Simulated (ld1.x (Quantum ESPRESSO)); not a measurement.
# LDA (PZ) RRKJ dataset for Zr (Z = 40), scalar-relativistic all-electron reference.

| Quantity | Value |
| --- | --- |
| Element | Zr (Z = 40) |
| Generator | ld1.x (Quantum ESPRESSO) 7.5 |
| Type | norm-conserving RRKJ (Kleinman–Bylander form) |
| Functional | LDA (PZ) |
| Relativity | scalar-relativistic |
| Frozen core | [Ar] 3d10 |
| Valence charge | 12 |
| Reference configuration | 4s2 4p6 4d2 5s2 5p0 |
| Partial waves | 4s (bound): rc 1.10 bohr; 4d (bound): rc 1.90 bohr; 4p (bound): rc 1.65 bohr |
| Local potential | the p channel |
| Core correction | Bessel-smoothed model core inside 0.50 bohr |
| rho0 | 0.005 |

Occupied shells without a wave of their own: 5s. They enter only through the test configuration that unscreens the potential, and ld1.x also counts them in the model core charge.

All-electron outer shells of the reference configuration (LDA (PZ), scalar-relativistic, ld1.x):

```tsv
shell	level (eV)	outermost node (bohr)	outermost maximum (bohr)
3p	-317.24	0.18	0.40
3d	-174.95	–	0.35
4s	-54.51	0.55	1.08
4p	-32.50	0.56	1.17
5s	-4.60	1.47	3.11
4d	-3.74	0.58	1.61
5p	-1.55	1.70	4.15
```

Q: Estimate the cutoffs (Ry, on a coarse ladder) from which the occupation-weighted sum of valence levels, in a spherical-Bessel basis at the reference potential, stays within 10 and 1 mRy of its value at 400 Ry.

A: 100 Ry and 140 Ry.

Q: What does a ghost test show?

A: No extra level below or beside the all-electron valence levels (s, d, p, f tested).

Q: Which valence shell sets the plane-wave cutoff?

A: 4s: its level needs 140 Ry to come within 1 mRy, against 90 Ry for 5s.

Q: Tests: 4s2 4p6 4d2 5s1 5p0; 4s2 4p6 4d2 5s0 5p0; 4s2 4p6 4d1 5s0 5p0; 4s2 4p6 4d3 5s0 5p0; 4s2 4p6 4d1 5s2 5p0; 4s1 4p6 4d2 5s2 5p0; 4s2 4p6 4d3 5s1 5p0. Which has the largest error in its energy relative to the reference configuration, and how large is it?

A: 4s2 4p6 4d1 5s0 5p0, with -1118 meV (all-electron minus pseudo) on +43.41 eV.

ld1.x takes every shell without a wave as core, so the model core holds the 5s electrons as well and exchange and correlation see them twice. This cancels in the reference configuration, but the file is broken for other ones, and its errors say nothing about a proper core correction.

Timing: the run behind this needed 3.5 s on one thread (processor not recorded).
